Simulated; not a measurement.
The nuclear charge of neutral roentgenium is varied continuously with 111 electrons held in [Rn] 5f14 6d10 7s1 (a fixed model configuration). All-electron calculation, scalar-relativistic Kohn-Sham, SCAN, spin-polarised, spherical densities, finite nucleus; open shells are filled with parallel spins first (spin-orbit coupling, left out, can overturn this in heavy ions); meta-GGA in the generalised Kohn-Sham scheme; Fermi nuclear charge, rms radius 6.05 fm (estimated from 0.836 A^(1/3) + 0.57 fm). Program: a radial shooting solver on a logarithmic mesh with Libxc functionals. By the Hellmann-Feynman theorem dE/dZ = E(electron-nucleus)/Z, the electronic potential at the nucleus (averaged over a nucleus of fixed radius). The scalar-relativistic energy here is not variational (the density holds large components alone), so the two differ by a part that grows with Z.

Z      E (hartree)  E(electron-nucleus)/Z (hartree)  HOMO  e(HOMO) (eV)  <r> HOMO (bohr)
110.8  -45564.9621                         -1091.54    6d        -4.571            1.875
111    -45788.0392                         -1095.60    6d        -6.485            1.837
111.2  -46011.9648                         -1099.67    6d        -8.497            1.802
111.4  -46236.7422                         -1103.76    6d       -10.599            1.770
111.6  -46462.3752                         -1107.87    6d       -12.787            1.741
111.8  -46688.8673                         -1112.00    6d       -15.053            1.713
112    -46916.2223                         -1116.14    6d       -17.396            1.687

The central difference of E at Z = 111 is -1117.507 hartree, to compare with the third column; the second derivative is -21.2 hartree.

Timing: 7 timed runs behind this needed 0.33 to 0.36 s of wall time each (median 0.34 s), on one thread (processor not recorded).
